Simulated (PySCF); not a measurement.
C₅H₅Ga, neutral, multiplicity 1.

```xyz
11

Ga     0.0000     0.0000    -1.1223
C     -0.7113     0.9791     0.9931
C      0.7113     0.9791     0.9931
C      1.1510    -0.3740     0.9931
C      0.0000    -1.2102     0.9931
C     -1.1510    -0.3740     0.9931
H     -1.3516     1.8604     0.9993
H      1.3516     1.8604     0.9993
H      2.1870    -0.7106     0.9993
H      0.0000    -2.2995     0.9993
H     -2.1870    -0.7106     0.9993
```
Charge 0, spin multiplicity 1.

Coordinates come from a TPSSh-D3(BJ)/def2-SVP optimisation. The isomer is the one that the SMILES or the coordinates give; other isomers of the formula were not compared.

The numbers are results of PBE/pcSseg-1 run with PySCF, not measurements. Non-relativistic, no solvent.

Task: Give the absolute GIAO shielding of each atom: isotropic value and principal components (ppm). (Estimate from the structure and the level; the computed values follow.)

Result: 
| atom | σ(iso) | σ11 | σ22 | σ33 | span |
|---|---|---|---|---|---|
| Ga1 | 2510.3 | 2493.2 | 2493.2 | 2544.5 | 51.3 |
| C2 | 68.8 | 2.7 | 46.7 | 157.1 | 154.4 |
| C3 | 68.8 | 2.7 | 46.7 | 157.1 | 154.4 |
| C4 | 68.8 | 2.7 | 46.7 | 157.1 | 154.4 |
| C5 | 68.8 | 2.7 | 46.7 | 157.2 | 154.5 |
| C6 | 68.8 | 2.7 | 46.7 | 157.1 | 154.4 |
| H7 | 25.1 | 22.2 | 22.7 | 30.3 | 8.0 |
| H8 | 25.1 | 22.2 | 22.7 | 30.3 | 8.0 |
| H9 | 25.1 | 22.2 | 22.7 | 30.3 | 8.0 |
| H10 | 25.1 | 22.2 | 22.7 | 30.3 | 8.0 |
| H11 | 25.1 | 22.2 | 22.7 | 30.3 | 8.0 |
